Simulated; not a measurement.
Program: an electronic-structure code.

Input:

```yaml
crystal:
  periodic: [false, false, false]
  atoms:
    - { symbol: Hf, position_ang: [-0.224055, -0.16407, -0.031695] }
    - { symbol: Cl, position_ang: [-0.178512, 0.35145, 2.163829] }
    - { symbol: F, position_ang: [1.355133, 0.035282, -0.976275] }
    - { symbol: O, position_ang: [-0.813743, 1.694961, -0.946753] }
    - { symbol: H, position_ang: [0.052987, 1.755203, -1.365099] }
    - { symbol: O, position_ang: [-1.242832, -1.623786, -0.862507] }
    - { symbol: H, position_ang: [-2.14815, -1.999379, -0.609685] }
magnetization:
  spin_polarized: true
  initial_magnetization: 1
basis:
  gaussian: { orbitals: def2-SVP }
hamiltonian:
  xc: blyp
  dispersion: d4
md:
  timestep: 1.0
  n_steps: 25
  ensemble: nvt_nose_hoover
  temperature: 300.0
  initial_velocities: maxwell_boltzmann
  seed: 814002
```

Command:

```bash
$ dft run input.yaml --threads 2 --pin off --max-ram 3072MiB --backend cpu --events-out ev --progress --plain --runs-dir out
```

What happens when this is run?

The input was rejected before any iteration.

```
Error: a molecule whose nuclei and cores have a total charge of 56 cannot have a net charge of 0 together with 1 unpaired electrons
```

Cost: the BLYP-D4/def2-SVP dynamics run behind this (7 atoms in its input) lasted 0.03 s of wall time on 2 threads of Arm Neoverse V2. The host was shared, so the time is rough. The program was a development build.
